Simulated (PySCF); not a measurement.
The aim was a calculation of ITl, singlet, geometry from GFN2-xTB (such geometries of metal compounds can be far from the true shape) (core potentials on I, Tl) with HF/def2-SVP (PySCF).

Here is a job for PySCF.
```python
from pyscf import gto, scf

mol = gto.M(
    atom='''
Tl   -0.00000000   -0.00000000   -1.11644266
Tl   -0.00000000   -0.00000000   -1.11644266
I     0.00000000    0.00000000    1.70626142
''',
    basis='def2-svp',
    ecp={'I': 'def2-svp', 'Tl': 'def2-svp'},
    charge=0,
    spin=0,
    verbose=4,
)

mf = scf.RHF(mol)
mf.kernel()
```

What the program printed (banner, timings and long lists left out):

```
Traceback (most recent call last):
  File "input.py", line 3, in <module>
  File "site-packages/pyscf/gto/mole.py", line 119, in M
  File "site-packages/pyscf/gto/mole.py", line 2604, in build
  File "site-packages/pyscf/gto/mole.py", line 2392, in nelec
RuntimeError: Electron number 67 and spin 0 are not consistent
Note mol.spin = 2S = Nalpha - Nbeta, not 2S+1
```

Task: Why isn't this the intended calculation, and what should change?

Result: The line of atom 1 was pasted twice. The program stops before any SCF cycle: `RuntimeError: Electron number 67 and spin 0 are not consistent`. Mend: delete the second copy.
```diff
     atom='''
-Tl   -0.00000000   -0.00000000   -1.11644266
-Tl   -0.00000000   -0.00000000   -1.11644266
-I     0.00000000    0.00000000    1.70626142
+Tl   -0.000000   -0.000000   -1.116443
+I     0.000000    0.000000    1.706261
 ''',
```
The mended run converges to -468.25397 Eh.
